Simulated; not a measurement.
## One elementary step

Start structure (GeSiH6O, closed shell), relaxed at PBE0-D4/def2-TZVP:

Ge1  (-0.225, -1.899, 0.537)
H2  (-1.186, 0.634, 0.446)
O3  (-0.572, 0.177, -0.134)
Si4  (0.803, 0.992, -0.665)
H5  (-1.765, -2.182, 0.254)
H6  (-0.532, -1.370, 2.014)
H7  (1.229, 0.299, -1.896)
H8  (1.855, 0.956, 0.376)
H9  (0.394, 2.393, -0.933)
(Å)

The step: GeSiH₆O ([SiH3][OH][GeH2]) → GeSiH₄O ([SiH3][O][GeH]) + H₂; bonds formed: H2–H6; dative contacts that become bonds: Ge1–O3; bonds broken: Ge1–H6, H2–O3. Basis: def2-TZVPP and def2-QZVPP; cores frozen in the correlated methods. Filled d shells of the heavier atoms are correlated. The def2 sets are not built for correlating such inner shells, so the correlated values are less sure here. Extrapolation: Hartree–Fock as exp(−7.88 √X), correlation as X^−2.97. Energies below are by CCSD(T) at an estimated basis limit (MP2 extrapolated from triple and quadruple zeta, plus CCSD(T) − MP2 in triple zeta).

(1) What are the electronic barrier and the energy of the step, from the start structure to the end structure? (An estimate is asked for; the value comes from the calculation.)

No T1 diagnostic of these runs exceeds 0.014.

## Answers

(1) Computed: Barrier 0.902 eV; step energy -0.257 eV (downhill); reverse barrier, their difference, 1.159 eV. Barrier and step energy count from the start structure, the reverse barrier from the end structure.

The saddle point: One imaginary mode of 1274i cm⁻¹.
```
  pair  start (Å)  saddle (Å)  end (Å)
Ge1–O3       2.21        2.03     1.79
 H2–H6       2.63        0.98     0.76
Ge1–H6       1.60        1.81     2.47
 H2–O3       0.96        1.30     3.09
```

Zero-point energy (harmonic, PBE0-D4): ZPE is 1.453 eV at the start and 1.349 eV at the saddle, so the barrier goes from 0.902 to 0.798 eV.

Labels in which every atom is bracketed show which atoms are joined, not bond orders.

For scale, one of the runs: CCSD(T)/def2-TZVPP, 205 basis functions (an equivalent command: `dft run in.yaml --threads 4`). The run took 69 s on 4 CPU threads (shared host), with 2.6 GiB of host memory at its peak.
